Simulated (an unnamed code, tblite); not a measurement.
Cost and result up the ladder for InMe2(TeMe) (C₃H₉InTe) (14 atoms). The state is a singlet with charge 0. Geometry: PBE-D4/def2-SVP.

```
atom    x (Å)    y (Å)    z (Å)
 In1   0.1432   0.3254  -0.7385
  C2   1.6986  -0.8180   0.2917
  H3   2.4731  -0.1180   0.6637
  H4   2.1718  -1.5235  -0.4190
  H5   1.2818  -1.3807   1.1477
  C6   0.2987   1.3427  -2.6655
  H7   0.9763   0.7864  -3.3423
  H8   0.7135   2.3581  -2.5039
  H9  -0.6986   1.4379  -3.1350
Te10  -2.2853   0.5238   0.5131
 C11  -1.7500  -0.5944   2.3248
 H12  -0.9514  -1.3226   2.0980
 H13  -2.6566  -1.1296   2.6608
 H14  -1.4151   0.1126   3.1044
```

unnamed code; hardware A = 2 threads of AMD EPYC 7R13 on a shared host; B = 2 threads of AMD EPYC 7R13 on a shared host and a share (18 GiB) of an NVIDIA H100 80GB HBM3; xTB runs through tblite. Times are rough, summed over both states, and most runs start from the orbitals of an earlier one. PBE0-D4/def2-TZVP serves as the yardstick here, not as an exact answer. Differences are given only for rows in sets of like size (and for xTB, whose basis is part of the method), since another set adds its own error. The other state is a doublet.

In the def2 sets In, Te take a core potential; there is no spin–orbit coupling. The xTB rows come from tblite. B3LYP takes the VWN-RPA correlation. Correlated methods freeze 11 core orbitals; core or outer-core shells of In, Te are correlated, in sets that lack core-valence functions. The rows differ in basis, and correlated rows in double-zeta sets carry the largest basis error. HOMO above LUMO, or a gap near zero within one spin, warns that the state may not be the lowest or that an electron is smeared out.

Correlated methods converge slowly with the basis, most of all in double-zeta sets.

Raw xTB energies of ions are shifted by several eV.

```csv
level,functions,vertical IE (eV),difference from PBE0-D4/def2-TZVP (eV),remarks
CCSD(T)/def2-SVP [B],139,7.56,–,–
PBE0-D4/def2-TZVP [A],247,7.74,0.00,–
GFN1-xTB,48,12.63,4.89,–
PBE-D4/def2-TZVP (with forces) [A],247,7.71,-0.03,gap within one spin near zero (+1 doublet)
B3LYP-D4/def2-TZVP [A],247,7.82,0.08,–
GFN2-xTB,39,12.37,4.63,–
```

Problem. Estimate how long each takes.

Solution. CCSD(T)/def2-SVP [B] 15 s; PBE-D4/def2-TZVP (with forces) [A] 17 s; PBE0-D4/def2-TZVP [A] 25 s; B3LYP-D4/def2-TZVP [A] 27 s. On shared hardware such times vary by a factor of up to 3.
